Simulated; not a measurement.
One change: `C[CH](O)[GaH2]` becomes `CC(O)C#N`.

PBE0-D4/def2-TZVP geometries, multiplicity 1. Each molecule was computed in one conformer, which needn't be the lowest.

Scalar relativity is left out up to krypton.

| property | `C[CH](O)[GaH2]` |
| --- | --- |
| HOMO energy (PBE0/def2-TZVPP) / eV | -6.76 |
| HOMO–LUMO gap (ωB97M-V/def2-TZVPP) / eV | 9.85 |
| ideal-gas entropy at 298 K and 1 bar (rigid rotor, harmonic PBE0-D4/def2-TZVP) / J/(mol·K) | 333 |
| HOMO energy (ωB97M-V/def2-TZVPP) / eV | -9.00 |
| HOMO–LUMO gap (PBE/def2-TZVPP) / eV | 3.96 |
| zero-point energy (PBE0-D4/def2-TZVP) / kJ/mol | 216.7 |

Give the same properties after the change, and the shifts. (Estimate.)

Computed: 
```
                                                                                  property  `CC(O)C#N`  shift
                                                        HOMO energy (PBE0/def2-TZVPP) / eV       -8.96  -2.20
                                                   HOMO–LUMO gap (ωB97M-V/def2-TZVPP) / eV       13.20   3.35
ideal-gas entropy at 298 K and 1 bar (rigid rotor, harmonic PBE0-D4/def2-TZVP) / J/(mol·K)         309    -24
                                                     HOMO energy (ωB97M-V/def2-TZVPP) / eV      -11.40  -2.40
                                                       HOMO–LUMO gap (PBE/def2-TZVPP) / eV        6.28   2.32
                                            zero-point energy (PBE0-D4/def2-TZVP) / kJ/mol       207.6   -9.1
```

With PBE0 the HOMO falls by 2.20 eV and the LUMO rises by 0.87 eV, so the gap widens by about 3.07 eV. PBE moves the HOMO by -1.70 eV and ωB97M-V by -2.40 eV. The zero-point energy changes by -9.1 kJ/mol with -3 modes.

Positive LUMOs are unbound, so they and the gaps depend on the basis.

Wall-clock times of runs on species here (10 to 11 atoms): PBE0-D4/def2-TZVPP single point (2 runs), 3.4 to 4.1 s each on 2 threads; B97M-V/def2-TZVPP single point (2 runs), 12 to 13 s each on 2 threads; PBE0-D4/def2-TZVP relaxation (2 runs), 33 to 58 s each on 2 threads, plus one NVIDIA H100 GPU for one of the runs; PBE0-D4/def2-TZVP vibrational analysis (2 runs), 75 s to 3 min each on 2 threads, plus one NVIDIA H100 GPU for one of the runs. They ran on AMD EPYC 7R13 or Arm Neoverse V1. The hosts and some GPUs were shared, and the program was a development build.
